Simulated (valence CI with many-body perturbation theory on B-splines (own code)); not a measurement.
**Forbidden lines of Pa IX**

Computed by configuration interaction combined with many-body perturbation theory (CI+MBPT): five valence electrons over a frozen Dirac-Fock core [Xe] 4f14 5d10, a basis of 7 s, 7 p, 7 d, 7 f, 4 g, 2 h functions for each j, with the one-electron correlation potential Σ1, the two-electron term Σ2, the three-electron term Σ3, Breit, model QED; selected CI, second order for the rest, scaled by the run's own slope (own B-spline code, finite nucleus).

No measured levels were compared; by estimate levels hold to about 250 cm⁻¹ or 0.2 % of their energy and the worst to 1 %, as in measured heavy ions of charge 2 to 7; those with d or f electrons hold less well. Core correlation moves these levels by up to 23000 cm⁻¹, and in measured spectra 5 to 20 % of such shifts remained as error; rates that hang on mixing are uncertain with them. Among the levels kept, up to 890 cm⁻¹ of a level comes from second order outside the variational space, and about a tenth of that is noise between levels of different J, which matters for small intervals.

Lines 51 to 100 of 120 in falling wavelength, among levels below 291210 cm⁻¹, chosen from the decays that carry over 1 % of a level's rate. Wavelengths and rates use the calculated energies, so an error of 400 cm⁻¹ moves a line at 109.1 nm by 0.44 % and its rate by three times that or more. Electric multipoles are in the length gauge, E1 and E2 with the static RPA response of the core. S is in atomic units (e²a₀⁴ for E2 and M2, e²a₀⁶ for E3), for M1 in squared Bohr magnetons. Weak lines are less certain than strong ones. Lines between different terms over intervals too small for the method are left out, as are lines whose strength nearly cancels.

Levels are named by their leading jj configuration (3d3/2^4 stands for four electrons in 3d with j = 3/2), which in mixed levels can hold well under half, so a name can repeat and another be missing. Letters in brackets count levels of one name in rising energy.

| λ vac (nm) | Upper | Lower | Type | A (s⁻¹) | S (a.u.) |
| --- | --- | --- | --- | --- | --- |
| 109.1 | (5f5/2 6s^2 6p1/2 6p3/2) J=3/2 [a] | (6s^2 6p1/2 6p3/2^2) J=3/2 | M1 | 1.21e+03 | 2.33e-01 |
| 107.4 | (5f5/2 6s^2 6p1/2 6p3/2) J=1/2 | (5f5/2 6s^2 6p1/2^2) J=5/2 | E2 | 2.60e+02 | 6.65e-01 |
| 106.9 | (5f7/2 6s^2 6p1/2 6p3/2) J=5/2 [b] | (6s^2 6p1/2 6p3/2^2) J=1/2 | E2 | 5.88e+02 | 4.41e+00 |
| 106.7 | (5f5/2 6s^2 6p1/2 6p3/2) J=3/2 [b] | (6s^2 6p1/2 6p3/2^2) J=5/2 | E2 | 8.28e+02 | 4.09e+00 |
| 106.7 | (5f5/2 6s^2 6p1/2 6p3/2) J=3/2 [b] | (6s^2 6p1/2 6p3/2^2) J=5/2 | M1 | 1.89e+02 | 3.41e-02 |
| 106.7 | (5f5/2 6s^2 6p3/2^2) J=5/2 [a] | (5f5/2 6s^2 6p1/2 6p3/2) J=5/2 [a] | M1 | 5.38e+03 | 1.45e+00 |
| 106.5 | (5f5/2 6s^2 6p1/2 6p3/2) J=7/2 [b] | (5f5/2 6s^2 6p1/2^2) J=5/2 | M1 | 1.30e+03 | 4.65e-01 |
| 106.3 | (5f5/2 6s^2 6p1/2^2) J=5/2 | (6s^2 6p1/2^2 6p3/2) J=3/2 | E2 | 1.08e+03 | 7.86e+00 |
| 106.3 | (5f5/2 6s^2 6p1/2^2) J=5/2 | (6s^2 6p1/2^2 6p3/2) J=3/2 | M1 | 9.40e+02 | 2.51e-01 |
| 106.1 | (5f7/2 6s^2 6p1/2 6p3/2) J=3/2 | (6s^2 6p1/2 6p3/2^2) J=1/2 | E2 | 1.22e+03 | 5.85e+00 |
| 106.1 | (5f7/2 6s^2 6p1/2 6p3/2) J=3/2 | (6s^2 6p1/2 6p3/2^2) J=1/2 | M1 | 5.41e+02 | 9.58e-02 |
| 105.8 | (5f5/2 6s^2 6p3/2^2) J=7/2 | (5f5/2 6s^2 6p1/2 6p3/2) J=5/2 [a] | M1 | 3.56e+03 | 1.25e+00 |
| 105.6 | (5f5/2^2 6s^2 6p1/2) J=9/2 | (5f5/2 6s^2 6p1/2 6p3/2) J=7/2 [a] | M1 | 4.84e+02 | 2.12e-01 |
| 105.2 | (5f7/2 6s^2 6p1/2 6p3/2) J=9/2 [b] | (5f5/2 6s^2 6p1/2^2) J=5/2 | E2 | 7.87e+02 | 9.05e+00 |
| 105.2 | (5f7/2 6s^2 6p1/2 6p3/2) J=7/2 [a] | (6s^2 6p1/2 6p3/2^2) J=3/2 | E2 | 3.87e+02 | 3.55e+00 |
| 104.9 | (5f5/2 6s^2 6p3/2^2) J=5/2 [a] | (5f5/2 6s^2 6p1/2 6p3/2) J=7/2 [a] | M1 | 1.52e+03 | 3.92e-01 |
| 104.9 | (5f5/2 6s^2 6p3/2^2) J=5/2 [a] | (5f5/2 6s^2 6p1/2 6p3/2) J=7/2 [a] | E2 | 9.70e+02 | 6.60e+00 |
| 104.3 | (5f7/2 6s^2 6p1/2 6p3/2) J=5/2 [b] | (5f7/2 6s^2 6p1/2^2) J=7/2 | M1 | 3.45e+03 | 8.70e-01 |
| 104.3 | (5f7/2 6s^2 6p1/2 6p3/2) J=5/2 [b] | (5f7/2 6s^2 6p1/2^2) J=7/2 | E2 | 5.09e+02 | 3.36e+00 |
| 103.7 | (6s^2 6p3/2^3) J=3/2 | (5f5/2 6s^2 6p1/2^2) J=5/2 | E2 | 1.46e+03 | 6.24e+00 |
| 103.7 | (6s^2 6p3/2^3) J=3/2 | (5f5/2 6s^2 6p1/2^2) J=5/2 | M1 | 1.00e+03 | 1.65e-01 |
| 103.5 | (5f7/2 6s^2 6p1/2 6p3/2) J=3/2 | (5f7/2 6s^2 6p1/2^2) J=7/2 | E2 | 4.75e+02 | 2.01e+00 |
| 103.0 | (5f5/2 6s^2 6p1/2 6p3/2) J=5/2 [b] | (6s^2 6p1/2 6p3/2^2) J=5/2 | E2 | 8.55e+02 | 5.32e+00 |
| 101.9 | (5f5/2 6s^2 6p1/2 6p3/2) J=3/2 [b] | (6s^2 6p1/2 6p3/2^2) J=3/2 | M1 | 6.53e+03 | 1.02e+00 |
| 101.9 | (5f5/2 6s^2 6p1/2 6p3/2) J=3/2 [b] | (6s^2 6p1/2 6p3/2^2) J=3/2 | E2 | 2.36e+02 | 9.27e-01 |
| 100.8 | (5f7/2 6s^2 6p1/2 6p3/2) J=5/2 [a] | (6s^2 6p1/2 6p3/2^2) J=3/2 | E2 | 7.09e+02 | 3.94e+00 |
| 100.3 | (5f7/2 6s^2 6p1/2^2) J=7/2 | (6s^2 6p1/2^2 6p3/2) J=3/2 | E2 | 7.87e+02 | 5.71e+00 |
| 100.1 | (5f7/2 6s^2 6p1/2 6p3/2) J=7/2 [b] | (6s^2 6p1/2 6p3/2^2) J=5/2 | M1 | 1.58e+02 | 4.72e-02 |
| 100.1 | (5f7/2 6s^2 6p1/2 6p3/2) J=7/2 [b] | (6s^2 6p1/2 6p3/2^2) J=5/2 | E2 | 1.11e+02 | 8.00e-01 |
| 98.52 | (5f7/2 6s^2 6p1/2 6p3/2) J=5/2 [b] | (5f5/2 6s^2 6p1/2^2) J=5/2 | E2 | 8.03e+01 | 3.99e-01 |
| 97.95 | (6s^2 6p1/2 6p3/2^2) J=1/2 | (6s^2 6p1/2^2 6p3/2) J=3/2 | M1 | 8.05e+03 | 5.61e-01 |
| 97.95 | (6s^2 6p1/2 6p3/2^2) J=1/2 | (6s^2 6p1/2^2 6p3/2) J=3/2 | E2 | 1.05e+03 | 1.69e+00 |
| 97.82 | (5f7/2 6s^2 6p1/2 6p3/2) J=3/2 | (5f5/2 6s^2 6p1/2^2) J=5/2 | E2 | 4.88e+02 | 1.56e+00 |
| 97.82 | (5f7/2 6s^2 6p1/2 6p3/2) J=3/2 | (5f5/2 6s^2 6p1/2^2) J=5/2 | M1 | 3.84e+02 | 5.33e-02 |
| 96.48 | (5f5/2 6s^2 6p1/2 6p3/2) J=1/2 | (6s^2 6p1/2 6p3/2^2) J=5/2 | E2 | 8.49e+02 | 1.27e+00 |
| 95.88 | (5f7/2 6s^2 6p1/2 6p3/2) J=7/2 [b] | (6s^2 6p1/2 6p3/2^2) J=3/2 | E2 | 5.88e+01 | 3.40e-01 |
| 95.70 | (5f5/2 6s^2 6p1/2 6p3/2) J=7/2 [b] | (6s^2 6p1/2 6p3/2^2) J=5/2 | M1 | 1.53e+03 | 3.97e-01 |
| 95.70 | (5f5/2 6s^2 6p1/2 6p3/2) J=7/2 [b] | (6s^2 6p1/2 6p3/2^2) J=5/2 | E2 | 5.46e+02 | 3.13e+00 |
| 94.67 | (5f7/2 6s^2 6p1/2 6p3/2) J=9/2 [b] | (6s^2 6p1/2 6p3/2^2) J=5/2 | E2 | 3.05e+02 | 2.07e+00 |
| 93.43 | (6s^2 6p3/2^3) J=3/2 | (6s^2 6p1/2 6p3/2^2) J=5/2 | E2 | 7.05e+02 | 1.79e+00 |
| 93.43 | (6s^2 6p3/2^3) J=3/2 | (6s^2 6p1/2 6p3/2^2) J=5/2 | M1 | 4.53e+02 | 5.48e-02 |
| 91.81 | (5f5/2 6s^2 6p1/2 6p3/2) J=7/2 [b] | (6s^2 6p1/2 6p3/2^2) J=3/2 | E2 | 1.15e+03 | 5.38e+00 |
| 89.71 | (6s^2 6p3/2^3) J=3/2 | (6s^2 6p1/2 6p3/2^2) J=3/2 | M1 | 7.21e+03 | 7.72e-01 |
| 89.71 | (6s^2 6p3/2^3) J=3/2 | (6s^2 6p1/2 6p3/2^2) J=3/2 | E2 | 9.79e+02 | 2.03e+00 |
| 89.22 | (5f7/2 6s^2 6p1/2 6p3/2) J=5/2 [b] | (6s^2 6p1/2 6p3/2^2) J=5/2 | E2 | 1.72e+02 | 5.22e-01 |
| 88.65 | (5f7/2 6s^2 6p1/2 6p3/2) J=3/2 | (6s^2 6p1/2 6p3/2^2) J=5/2 | M1 | 1.34e+02 | 1.38e-02 |
| 85.30 | (5f7/2 6s^2 6p1/2 6p3/2) J=3/2 | (6s^2 6p1/2 6p3/2^2) J=3/2 | M1 | 1.84e+03 | 1.69e-01 |
| 63.07 | (5f5/2 6s^2 6p3/2^2) J=5/2 [a] | (6s^2 6p1/2 6p3/2^2) J=1/2 | E2 | 8.98e+02 | 4.80e-01 |
| 60.48 | (5f5/2 6s^2 6p1/2 6p3/2) J=7/2 [a] | (6s^2 6p1/2^2 6p3/2) J=3/2 | E2 | 1.36e+02 | 7.86e-02 |
| 60.28 | (5f5/2^2 6s^2 6p1/2) J=9/2 | (5f5/2 6s^2 6p1/2^2) J=5/2 | E2 | 3.33e+03 | 2.36e+00 |

The calculation behind this took 15 min (wall time) on one thread of Intel Xeon at 2.3 GHz. The host was shared with other jobs, which can slow a run.
